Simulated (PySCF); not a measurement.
Molecule: `InChI=1S/C5H10Se/c1-5(2)3-4-6/h6H,1,3-4H2,2H3`.

Geometry (Å), atoms numbered from 1 in this order:
```xyz
16

C    -1.2979    1.4594    0.4423
C    -0.7962    0.3261   -0.0621
C    -1.6428   -0.8899   -0.2946
C     0.6631    0.2094   -0.4253
C     1.4416   -0.6574    0.5582
Se    3.3159   -0.9350    0.0764
H    -0.6701    2.3425    0.5931
H    -2.3533    1.5452    0.7164
H    -2.6810   -0.7325    0.0287
H    -1.6516   -1.1570   -1.3651
H    -1.2498   -1.7688    0.2428
H     0.7676   -0.2185   -1.4374
H     1.1172    1.2123   -0.4587
H     1.3958   -0.2393    1.5740
H     1.0317   -1.6776    0.6112
H     3.6970    0.4786    0.2270
```

Geometry PBE0-D3(BJ)/def2-SVP throughout; GIAO in PySCF, gas phase, one conformer, non-relativistic; equivalent atoms averaged; basis pcSseg-1.

Problem. How do the absolute shieldings σ depend on the functional? (a selection of nuclei; ppm; last column core-seconds on shared hosts with different chips, so compare them loosely; the GGAs took longer than the global hybrids here, which isn't the general rule, and the cause wasn't traced)

Solution. 
```
functional                    kind    C1     C4     C5     C3     Se6     H8  H14/H15    H16  H9/H10/H11  core-s
        HF            Hartree–Fock  71.0  147.6  168.1  169.7  1917.6  26.62    29.71  29.85       29.91      12
       LDA                     LDA  57.1  126.4  150.6  156.8  1679.6  25.76    28.48  28.81       29.01      26
       PBE                     GGA  62.2  127.7  150.1  156.2  1681.1  26.20    28.91  29.51       29.40      31
      BLYP                     GGA  58.7  121.4  143.5  151.2  1612.6  26.50    29.08  29.86       29.56      31
      BP86                     GGA  61.9  127.5  149.5  155.6  1675.7  26.28    28.97  29.56       29.45      32
      OPBE                     GGA  70.9  137.4  156.9  162.0  1730.3  26.13    28.97  29.49       29.44      32
       KT2                     GGA  72.6  131.5  154.3  160.0  1736.4  26.32    28.88  29.48       29.38      32
       KT3                     GGA  73.4  132.3  153.0  159.3  1704.3  26.47    29.07  29.80       29.55      32
     B97-D                     GGA  65.7  128.1  148.0  155.4  1642.0  26.50    29.10  29.79       29.60      32
     B3LYP           global hybrid  60.1  127.8  149.6  155.7  1686.0  26.44    29.18  29.78       29.60      22
      PBE0           global hybrid  64.1  135.1  156.9  161.2  1765.2  26.20    29.09  29.47       29.48      29
  mPW1PW91           global hybrid  63.2  134.5  155.9  160.3  1754.1  26.26    29.14  29.55       29.54      23
      WP04           global hybrid  53.4  123.7  140.8  148.4  1570.8  26.77    29.46  30.30       29.86      22
     B97-2           global hybrid  66.4  135.0  155.4  160.5  1735.6  26.36    29.18  29.65       29.59      22
 BHandHLYP           global hybrid  63.2  135.7  157.1  161.3  1778.2  26.45    29.35  29.73       29.67      22
 CAM-B3LYP  range-separated hybrid  60.5  132.8  155.5  159.7  1719.0  26.32    29.23  29.62       29.57      34
   wB97X-D  range-separated hybrid  63.5  136.2  158.5  161.4  1753.2  26.31    29.31  29.62       29.62      30
   LC-wPBE  range-separated hybrid  63.1  143.1  165.8  166.3  1783.2  26.13    29.36  29.47       29.61      41
```

Problem. Which nucleus among those listed moves most, in ppm?

Solution. Se6 (selenium bonded to C, H): from 1570.8 ppm with WP04 to 1917.6 ppm with HF. The smallest spread is 0.91 ppm, at H9/H10/H11. Proton shifts span only some 12 ppm, so a few tenths of a ppm matter as much there as several ppm in carbon.

Relativistic effects, spin–orbit coupling among them, are left out; they matter for Se and for the light atoms bonded to it.
